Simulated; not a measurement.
Species: Cf I. Configuration: [Rn] 5f8 7p4 (not the ground configuration).

Calculated with a radial shooting solver on a logarithmic mesh with Libxc functionals: Dirac Kohn-Sham, PBE, spin-unpolarised, spherical densities, point nucleus; open shells are shared between the two j in proportion to 2j + 1.

Energy parts (eV):
part                       energy
total                  -900918.58
kinetic                1150938.83
electron-nucleus      -2368246.07
Hartree                 331052.96
exchange-correlation    -14664.30

Orbitals (lengths in bohr, moments of r in powers of bohr; <r^-3> diverges for s and p1/2; r(max) is where P^2 peaks; r(90%) holds 90 % of the orbital's charge):
1s1/2: occ. 2; eigenvalue (eV) -135472.2; r(90%) 0.0231; r(max) 0.007182; <r^4> 1.380e-07; small-component weight 1.49e-01
2s1/2: occ. 2; eigenvalue (eV) -25940.32; r(90%) 0.0813; r(max) 0.04389; <r^4> 0.00001812; small-component weight 3.55e-02
2p1/2: occ. 2; eigenvalue (eV) -25049.76; r(90%) 0.0700; r(max) 0.03074; <r^4> 0.00001017; small-component weight 3.56e-02
2p3/2: occ. 4; eigenvalue (eV) -19776.56; <r^-3> 44560; r(90%) 0.0848; r(max) 0.04050; <r^4> 0.00002158; small-component weight 2.92e-02
3s1/2: occ. 2; eigenvalue (eV) -6691.337; r(90%) 0.197; r(max) 0.1244; <r^4> 0.0006438; small-component weight 1.23e-02
3p1/2: occ. 2; eigenvalue (eV) -6289.156; r(90%) 0.190; r(max) 0.1147; <r^4> 0.0005405; small-component weight 1.22e-02
3p3/2: occ. 4; eigenvalue (eV) -5053.810; <r^-3> 11370; r(90%) 0.217; r(max) 0.1340; <r^4> 0.0009326; small-component weight 1.03e-02
3d3/2: occ. 4; eigenvalue (eV) -4438.627; <r^-3> 2036; r(90%) 0.193; r(max) 0.1025; <r^4> 0.0005803; small-component weight 1.02e-02
3d5/2: occ. 6; eigenvalue (eV) -4198.074; <r^-3> 1506; r(90%) 0.201; r(max) 0.1075; <r^4> 0.0006751; small-component weight 9.79e-03
4s1/2: occ. 2; eigenvalue (eV) -1779.783; r(90%) 0.413; r(max) 0.2760; <r^4> 0.01266; small-component weight 4.56e-03
4p1/2: occ. 2; eigenvalue (eV) -1595.756; r(90%) 0.414; r(max) 0.2716; <r^4> 0.01271; small-component weight 4.45e-03
4p3/2: occ. 4; eigenvalue (eV) -1263.481; <r^-3> 3107; r(90%) 0.467; r(max) 0.3081; <r^4> 0.02065; small-component weight 3.73e-03
4d3/2: occ. 4; eigenvalue (eV) -977.4731; <r^-3> 529.6; r(90%) 0.471; r(max) 0.2949; <r^4> 0.02086; small-component weight 3.52e-03
4d5/2: occ. 6; eigenvalue (eV) -917.9463; <r^-3> 380.3; r(90%) 0.486; r(max) 0.3050; <r^4> 0.02373; small-component weight 3.35e-03
4f5/2: occ. 6; eigenvalue (eV) -541.2198; <r^-3> 97.59; r(90%) 0.482; r(max) 0.2556; <r^4> 0.02273; small-component weight 3.01e-03
4f7/2: occ. 8; eigenvalue (eV) -524.9036; <r^-3> 90.53; r(90%) 0.489; r(max) 0.2600; <r^4> 0.02417; small-component weight 2.94e-03
5s1/2: occ. 2; eigenvalue (eV) -419.8370; r(90%) 0.830; r(max) 0.5641; <r^4> 0.2104; small-component weight 1.56e-03
5p1/2: occ. 2; eigenvalue (eV) -345.1583; r(90%) 0.864; r(max) 0.5770; <r^4> 0.2454; small-component weight 1.46e-03
5p3/2: occ. 4; eigenvalue (eV) -260.5346; <r^-3> 787.8; r(90%) 0.978; r(max) 0.6501; <r^4> 0.4022; small-component weight 1.19e-03
5d3/2: occ. 4; eigenvalue (eV) -152.2108; <r^-3> 114.7; r(90%) 1.09; r(max) 0.6906; <r^4> 0.6256; small-component weight 9.81e-04
5d5/2: occ. 6; eigenvalue (eV) -139.5714; <r^-3> 80.98; r(90%) 1.13; r(max) 0.7135; <r^4> 0.7219; small-component weight 9.23e-04
6s1/2: occ. 2; eigenvalue (eV) -71.7482; r(90%) 1.80; r(max) 1.177; <r^4> 4.672; small-component weight 3.96e-04
6p1/2: occ. 2; eigenvalue (eV) -48.9316; r(90%) 2.01; r(max) 1.270; <r^4> 7.144; small-component weight 3.25e-04
6p3/2: occ. 4; eigenvalue (eV) -34.2983; <r^-3> 129.9; r(90%) 2.34; r(max) 1.463; <r^4> 13.21; small-component weight 2.41e-04
5f5/2: occ. 3.42857; eigenvalue (eV) -21.6652; <r^-3> 11.51; r(90%) 1.69; r(max) 0.8508; <r^4> 3.752; small-component weight 5.09e-04
5f7/2: occ. 4.57143; eigenvalue (eV) -19.8318; <r^-3> 10.41; r(90%) 1.74; r(max) 0.8673; <r^4> 4.220; small-component weight 4.87e-04
7p1/2: occ. 1.33333; eigenvalue (eV) -4.9253; r(90%) 5.68; r(max) 3.417; <r^4> 449.9; small-component weight 4.05e-05
7p3/2: occ. 2.66667; eigenvalue (eV) -3.4328; <r^-3> 13.30; r(90%) 6.60; r(max) 3.976; <r^4> 826.7; small-component weight 2.99e-05

The highest occupied level is 7p3/2 at -3.433 eV. Summed over all electrons, <r^2> = 131.2 bohr^2, which gives a Langevin (diamagnetic) susceptibility term of -104 x 10^-6 cm^3/mol.

The run behind this needed 0.3 s of wall time on one thread (processor not recorded).
